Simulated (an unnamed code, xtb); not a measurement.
One start, two levels: [H3O4S]+ (intended: SMILES O=S(O)(O)=[OH+]), torsions set: O3-S2-O4-H7 = 120 deg, O3-S2-O5-H8 = 90 deg.

```xyz
8

O      0.8656    -0.8497    -1.1626
S      0.1091    -0.1586    -0.2099
O     -0.3373    -0.9866     0.9838
O     -1.1902     0.4378    -0.7341
O      0.8107     1.0276     0.4306
H     -0.7238    -1.8595     0.8418
H     -1.2904     1.3956    -0.7673
H      1.7563     0.9935     0.6177
```
Charge +1, spin multiplicity 1.

With GFN2-xTB as run in xtb 6.7.1 the first stationary point (minimum) lies 0.064 eV below the start; the intended bonds are there; point group C1.

Q: What does PBE-D3(BJ)/def2-TZVP, restricted as run in the unnamed code give from the same start?

A: The same connectivity: the first stationary point (minimum) lies 0.269 eV below the start; the intended bonds are there; point group C3.
Bonds (Å): O1–S2 1.422, S2–O3 1.550, S2–O4 1.550, S2–O5 1.550, O3–H6 0.988, O4–H7 0.988, O5–H8 0.988; angles (°): O1–S2–O3 116.8, O1–S2–O4 116.8, O1–S2–O5 116.8, O3–S2–O4 101.3, O3–S2–O5 101.3, O4–S2–O5 101.3, S2–O3–H6 112.8, S2–O4–H7 112.8, S2–O5–H8 112.8.  Bonds are judged by distance (1.2 times the sum of covalent radii, 1.32 for bridging hydrogen, 1.5 where pieces are held stiffly; atoms across a flat four-ring of two O, N, S or halogen bridges, and doubly bridged s-block atoms, are not joined).
